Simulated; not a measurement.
All-electron atom: neutral protactinium in [Rn] 5f2 6d1 7s2 (the NIST ground configuration). Method: scalar-relativistic Kohn-Sham, PBEsol, spin-polarised, spherical densities, point nucleus; open shells are filled with parallel spins first (spin-orbit coupling, left out, can overturn this in heavy ions); computed with a radial shooting solver on a logarithmic mesh with Libxc functionals.

Unscreened Slater integrals over Kohn-Sham orbitals (hartree). They are taken over the spin-up orbitals.

F0(6d,6d): 0.27986
F2(6d,6d): 0.14284
F4(6d,6d): 0.093189
F0(6d,5f): 0.34739
F2(6d,5f): 0.11890
F4(6d,5f): 0.065400
G1(6d,5f): 0.087762
G3(6d,5f): 0.060214
G5(6d,5f): 0.043888
F0(6d,7s): 0.24281
G2(6d,7s): 0.097468
F0(6d,6p): 0.34095
F2(6d,6p): 0.14870
G1(6d,6p): 0.15251
G3(6d,6p): 0.095000
F0(5f,5f): 0.57777
F2(5f,5f): 0.27741
F4(5f,5f): 0.17765
F6(5f,5f): 0.12916
F0(5f,7s): 0.27733
G3(5f,7s): 0.023560
F0(5f,6p): 0.51487
F2(5f,6p): 0.24105
G2(5f,6p): 0.18188
G4(5f,6p): 0.13002
F0(7s,7s): 0.22223
F0(7s,6p): 0.27345
G1(7s,6p): 0.026104
F0(6p,6p): 0.48342
F2(6p,6p): 0.26377

Derived for the open shells (J is the average intra-shell exchange parameter used in DFT+U). 5f: F4/F2 = 0.640, F6/F2 = 0.466, J = (286 F2 + 195 F4 + 250 F6)/6435 = 0.02273 hartree. 6d: Racah B = F2/49 - 5 F4/441 = 0.001859 hartree, C = 35 F4/441 = 0.007396 hartree, C/B = 3.98, F4/F2 = 0.652, J = (F2 + F4)/14 = 0.01686 hartree.

The run behind this took 0.37 s (wall time) on one thread (processor not recorded).
